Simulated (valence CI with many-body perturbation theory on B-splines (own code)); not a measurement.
## Fr⁸²⁺ in three bases

Computed by valence CI with perturbative core correlation (CI+MBPT): three valence electrons over a frozen Dirac-Fock core [He], radial functions for each j: 9 s, 9 p, 8 d, 6 f, 3 g, 1 h, with the one-electron correlation potential Σ1, the two-electron term Σ2, the three-electron term Σ3, Breit, model QED; selected CI, second order for the rest, scaled by the run's own slope (own B-spline code, finite nucleus).

No measured spectrum was set against this ion. As an estimate, large intervals hold to a few tenths of a per cent, small ones and those within an open d or f shell to about a per cent.

The reference run has the lowest level (2s^2 2p1/2) J=1/2 and an ionisation energy of 27582.3 eV. Its largest variational space holds 8423 state functions.

Levels are named by their leading jj configuration (3d3/2^4 stands for four electrons in 3d with j = 3/2), which in mixed levels can hold well under half, so a name can repeat and another be missing. Letters in brackets count levels of one name in rising energy.

Changed runs:
A. basis 6 s, 6 p, 5 d, 3 f, 1 g
B. basis 5 s, 5 p, 4 d, 2 f

Excitation energies of the reference run in eV, and shifts in cm⁻¹:

```tsv
Level	Reference	A	B
(2s 2p1/2^2) J=1/2	364.3	-139	-460
(2s^2 2p3/2) J=3/2	3116.3	+164	+19
(2s 2p1/2 2p3/2) J=3/2 [a]	3375.2	-49	-710
(2s 2p1/2 2p3/2) J=5/2	3418.3	+404	+95
(2s 2p1/2 2p3/2) J=1/2	3513.3	+238	-33
(2s 2p1/2 2p3/2) J=3/2 [b]	3514.0	+323	+240
(2p1/2^2 2p3/2) J=3/2	3887.4	-101	-568
(2s 2p3/2^2) J=5/2	6509.5	+277	-326
(2s 2p3/2^2) J=1/2	6647.0	+154	-153
(2s 2p3/2^2) J=3/2	6647.5	+354	+126
(2p1/2 2p3/2^2) J=3/2	6939.8	+75	-655
(2p1/2 2p3/2^2) J=5/2	6961.4	+361	-1.6
Ionisation energy (eV)	27582.3	+0.024	-0.046
```

Run times: 3 timed runs behind this took 4.1 to 10 s of wall time each, on one thread of Arm Neoverse V1. The hosts were shared with other jobs.
